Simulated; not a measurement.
The gradient vanishes at this geometry of Cl2H4OSi2 (drawn as O[Si]([SiH3])(Cl)Cl) (point group Cs).

```xyz
9

O     -0.3240    -0.8893    -1.6968
Si     0.4135    -0.6853    -0.2374
Si    -0.5190     1.2223     0.7755
Cl     2.4618    -0.4842    -0.4976
Cl     0.1490    -2.3760     0.9355
H     -0.0420    -1.6456    -2.2381
H      0.5610     2.2238     1.0227
H     -1.1493     0.8310     2.0717
H     -1.5509     1.8033    -0.1355
```
Charge 0, spin multiplicity 1.

Problem. A frequency calculation with PBE/def2-TZVP, restricted follows. What does it show?

Solution. First-order saddle, 94i cm⁻¹. Harmonic wavenumbers (cm⁻¹): 94i, 105, 127, 183, 187, 234, 295, 377, 491, 496, 535, 561 (the lowest ones). The lowest imaginary mode moves mainly H9, H8, H7. Stepping along it and relaxing lowers the energy by 0.98 kcal/mol: the bonds are kept (that point against this one: another conformation, H–Si–Si–O torsions 60/180° against 0/120°), and the point group is then Cs (minimum).
